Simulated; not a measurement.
Reactions of `CC1=CC(C(F)(F)F)=[O+][Ti-]([F])([F])([Cl])[O]1`.

Program: an electronic-structure code. Geometries: PBE0-D4/def2-TZVP. ΔE: electronic, gas phase. CCSD(T)/CBS is the MP2 limit (def2-TZVPP, def2-QZVPP) plus CCSD(T) − MP2 in def2-TZVPP, frozen cores. This one scheme is used for every species. DFT in def2-TZVPP. def2 core potentials past Kr. For Br, Cd, Ga, I, Se, Ti, Y outer-core shells are correlated without core-valence functions, which leaves a few kJ/mol of doubt a bond. Scalar relativity is left out up to krypton. Each species was taken in one conformer, which may not be the lowest.

```tsv
reaction	PBE-D4 (kcal/mol)	MP2/CBS(def2) (kcal/mol)	HF/CBS(def2) (kcal/mol)	PBE0-D4 (kcal/mol)	CCSD(T)/CBS(def2) (kcal/mol)
`CC1=CC(C(F)(F)F)=[O+][Ti-]([F])([F])([Cl])[O]1` + `[Cl][Ti]([Cl])([Cl])[Br]` → `[F][Ti]([F])([Cl])[Br]` + `CC1=CC(C(F)(F)F)=[O+][Ti-]([Cl])([Cl])([Cl])[O]1`	2.3	6.1	4.5	2.8	4.5
`CC1=CC(C(F)(F)F)=[O+][Ti-]([F])([F])([Cl])[O]1` + `C[S][Cd][Cl]` → `CC1=CC(C(F)(F)F)=[O+][Ti-]([F])([Cl])([Cl])[O]1` + `C[S][Cd][F]`	24.5	25.0	32.8	27.0	26.3
`CC1=CC(C(F)(F)F)=[O+][Ti-]([F])([F])([Cl])[O]1` + `[Cl][Ti]([Cl])([Cl])[I]` → `[F][Ti]([F])([Cl])[I]` + `CC1=CC(C(F)(F)F)=[O+][Ti-]([Cl])([Cl])([Cl])[O]1`	2.6	7.6	4.5	3.1	5.2
`CC1=CC(C(F)(F)F)=[O+][Ti-]([F])([F])([Cl])[O]1` + `[F][Ti]([SH])([Cl])[Cl]` → `[F][Ti]([F])([SH])[Cl]` + `CC1=CC(C(F)(F)F)=[O+][Ti-]([F])([Cl])([Cl])[O]1`	1.7	3.8	3.5	2.2	3.3
`CC1=CC(C(F)(F)F)=[O+][Ti-]([F])([F])([Cl])[O]1` + `[CH3][Y]([CH3])[CH3]` → `CC1=CC(C(F)(F)F)=[O+][Ti-]([CH3])([F])([F])[O]1` + `[CH3][Y]([CH3])[Cl]`	-19.4	-25.1	-29.2	-22.7	-25.0
`CC1=CC(C(F)(F)F)=[O+][Ti-]([F])([F])([Cl])[O]1` + `[CH3][Ti]([OH])([Cl])[Cl]` → `[CH3][Ti]([F])([F])[Cl]` + `CC1=CC(C(F)(F)F)=[O+][Ti-]([OH])([Cl])([Cl])[O]1`	1.2	1.6	4.2	1.8	1.8
`CC1=CC(C(F)(F)F)=[O+][Ti-]([F])([F])([Cl])[O]1` + `[CH3][Ga]([CH3])[SeH]` → `[F][Ti]([F])([Cl])[SeH]` + `CC1=CC(C(F)(F)F)=[O+][Ga-]([CH3])([CH3])[O]1`	3.4	2.0	7.9	3.8	5.4
`CC1=CC(C(F)(F)F)=[O+][Ti-]([F])([F])([Cl])[O]1` + `CCOB(C)F` → `CC1=CC(C(F)(F)F)=[O+][Ti-]([F])([F])([F])[O]1` + `CCOB(C)Cl`	5.7	7.5	9.4	6.8	7.7
`CC1=CC(C(F)(F)F)=[O+][Ti-]([F])([F])([Cl])[O]1` + CH₄ → `CC1=CC(C(F)(F)F)=[O+][Ti-]([CH3])([F])([F])[O]1` + HCl	41.7	39.9	41.0	40.4	38.8
`CC1=CC(C(F)(F)F)=[O+][Ti-]([F])([F])([Cl])[O]1` + CH₄ → `CC1=CC(C(F)(F)F)=[O+][Ti-]([CH3])([F])([Cl])[O]1` + H–F	46.9	40.2	48.1	44.7	41.6
```

Largest T1 diagnostic: 0.026, for `[F][Ti]([SH])([Cl])[Cl]`, so its coupled-cluster energy is less sure.

Wall-clock times of runs on species here (2 to 23 atoms): PBE-D4/def2-TZVPP single point (27 runs), 0.2 to 5 s each on 2 to 11 threads, plus one NVIDIA H100 GPU for 10 of the runs; CCSD(T)/def2-QZVPP single point (4 runs), 0.75 to 19 s each on 2 threads, plus one NVIDIA H100 GPU for one of the runs; PBE0-D4/def2-TZVP relaxation (27 runs), 0.65 s to 2 min each on 2 to 11 threads, plus one NVIDIA H100 GPU for 10 of the runs; PBE0-D4/def2-TZVP vibrational analysis (17 runs), 1.2 s to 3.7 min each on 2 to 4 threads. They ran on various AMD EPYC, Arm Neoverse and Intel Xeon processors (where recorded). Some hosts and some GPUs were shared, and the program was a development build.
